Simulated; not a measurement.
The gradient vanishes at this geometry of SbI3.

```xyz
4

Sb     0.0117    -0.0036     0.9557
I     -1.8767    -1.5026    -0.3008
I     -0.3695     2.3747    -0.3055
I      2.2345    -0.8685    -0.3493
```
Charge 0, spin multiplicity 1.

Problem. Is this stationary point a minimum or a saddle point for PBE0/def2-TZVP with def2 ECPs, restricted as run? Give the evidence from the Hessian.

Solution. Minimum. Harmonic wavenumbers (cm⁻¹): 54, 54, 74, 197, 197, 198.
